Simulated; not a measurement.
Results of a calculation; reference values are marked as such.
Q: All-electron atom: the berkelium ion Bk2+ in [Rn] 5f8 6d1 (not the ground configuration). Code: a radial shooting solver on a logarithmic mesh with Libxc functionals. Model: scalar-relativistic Kohn-Sham, PBE, spin-polarised, spherical densities, finite nucleus; open shells are filled with parallel spins first (spin-orbit coupling, left out, can overturn this in heavy ions); Fermi nuclear charge, rms radius 5.82 fm (estimated from 0.836 A^(1/3) + 0.57 fm). Some entries of the table are withheld. Estimate them.

orbital  occ.  eigenvalue (eV)  <r> (bohr)
1s down     1        -132076.8     0.01260
1s up       1        -132076.8     0.01260
2s up       1        -25225.72     0.05285
2s down     1        -25225.68     0.05284
2p up       3        -20559.30     0.04999
2p down     3        -20559.27     0.04999
3s up       1        -6490.752      0.1365
3s down     1        -6489.993      0.1365
3p up       3        -5211.018      0.1419
3p down     3        -5210.215      0.1419
3d up       5        -4187.234      0.1295
3d down     5        -4186.598      0.1295
4s up       1        -1717.574      0.2939
4s down     1        -1717.083      0.2939
4p up       3        -1300.233      0.3188
4p down     3        -1299.828      0.3188
4d up       5        -910.6749      0.3298
4d down     5        -910.2214      0.3298
4f up       7        -509.4053      0.3214
4f down     7        -508.6767      0.3214
5s up       1        -404.7606      0.6018
5s down     1        -402.3809      0.6005
5p up       3        -272.6812      0.6800
5p down     3        -269.6122      0.6782
5d up       5        -141.7765      0.7885
5d down     5        -138.1332      0.7864
6s up       1         -73.2901         (1)
6s down     1         -69.7830         (2)
6p up       3         -41.6226       1.634
6p down     3         -38.8387       1.657
5f up       7         -23.0158       1.165
5f down     1         -19.3219       1.192
6d up       1         -15.1742       2.540
6d down     0         -13.5032       2.629

A: 
(1) 6s up <r> (bohr): 1.314
(2) 6s down <r> (bohr): 1.323

The run behind this took 0.37 s of wall time on one thread (processor not recorded).
